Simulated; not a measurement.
Input (PBE-QIDH/def2-TZVPD):

Input:
```yaml
crystal:
  periodic: [false, false, false]
  atoms:
    - {symbol: Si, position_ang: [0.10725614, -0.16236848, 0.52794214]}
    - {symbol: F, position_ang: [-0.37054100, 1.41778715, 0.20037954]}
    - {symbol: F, position_ang: [1.30399675, -0.24843199, -0.65226300]}
    - {symbol: F, position_ang: [-1.10029864, -0.91678197, -0.36935988]}
basis:
  gaussian:
    orbitals: def2-TZVPD
hamiltonian:
  xc: {name: PBE-QIDH}
total_charge: -1
magnetization: {spin_polarized: false}
correlation: {electrons: outside_noble_gas}
```

Output:

```
Functional definition: PBE-QIDH
integrals: 0.19 GiB planned
1027 factors; integrals over basis functions are off by at most 8.2e-4 eV
mean field: 0.66 GiB planned
mean field evaluation 1: about -16014.5523 eV, gradient 1.5e1 eV
mean field evaluation 2: about -16014.6553 eV, gradient 1.6e1 eV
mean field evaluation 4: about -16015.1863 eV, gradient 2.6e0 eV
mean field evaluation 8: about -16015.1982 eV, gradient 3.0e-2 eV
mean field evaluation 16: about -16015.1982 eV, gradient 2.0e-6 eV
mean field -16015.19823715 eV, -588.5476797239 hartree, gradient 3.4e-6 eV, S^2 0.000000; 0 other end points of the search recorded, 0 dependent functions left out
8 core orbitals not correlated
reference -16015.19825224 eV, -588.5476802786 hartree; 13, 13 occupied and 142, 142 virtual orbitals, 1027 factors
second order -26.65472407 eV of doubles, -0.00000000 eV of singles
Total energy: -16024.08316027 eV, -588.8741946261 hartree
```

It need not be the lowest isomer of its formula. Whether it binds its extra electron was not tested at this geometry.
